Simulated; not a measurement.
C₃H₆OSi, SMILES O=C1CC[SiH2]1. Atoms are numbered in the order given.

```xyz
11

O      1.9246     0.1284     0.8731
C      0.8218    -0.0024     0.4312
C     -0.2621    -1.0208     0.8302
C     -1.4045    -0.6411    -0.1468
Si    -0.3791     0.7727    -0.9174
H      0.1182    -2.0502     0.7124
H     -0.5189    -0.8995     1.8968
H     -2.3280    -0.3212     0.3567
H     -1.6678    -1.4466    -0.8473
H     -0.8622     2.1687    -0.6810
H      0.0097     0.6312    -2.3550
```

Coordinates come from a PBE0-D3(BJ)/def2-SVP optimisation. This is a generated structure with no PubChem entry under its InChIKey; it may be hypothetical.

Two levels are set side by side: PBE-D3(BJ)/def2-SVP and PBE0-D3(BJ)/def2-SVP. Each level has its own optimised geometry; the coordinates shown are those of the second. Differences are taken from unrounded values.

| quantity | PBE0-D3(BJ) | PBE-D3(BJ) | PBE-D3(BJ) minus PBE0-D3(BJ) |
|---|---|---|---|
| mean bond length (Å) | 1.414 | 1.426 | 0.011 |
| bond O1–C2 (Å) | 1.195 | 1.207 | 0.012 |
| bond C2–C3 (Å) | 1.540 | 1.551 | 0.011 |
| bond C2–Si5 (Å) | 1.965 | 1.988 | 0.023 |
| bond C3–C4 (Å) | 1.550 | 1.559 | 0.008 |
| bond C4–Si5 (Å) | 1.909 | 1.922 | 0.013 |
| bond C3–H6 (Å) | 1.104 | 1.112 | 0.009 |
| bond C3–H7 (Å) | 1.104 | 1.112 | 0.009 |
| bond C4–H8 (Å) | 1.099 | 1.107 | 0.008 |
| bond C4–H9 (Å) | 1.100 | 1.107 | 0.008 |
| bond Si5–H10 (Å) | 1.496 | 1.508 | 0.012 |
| bond Si5–H11 (Å) | 1.496 | 1.508 | 0.012 |

Exact exchange shortens and stiffens bonds; PBE has none. Differences between two approximate levels are no errors against the true value.
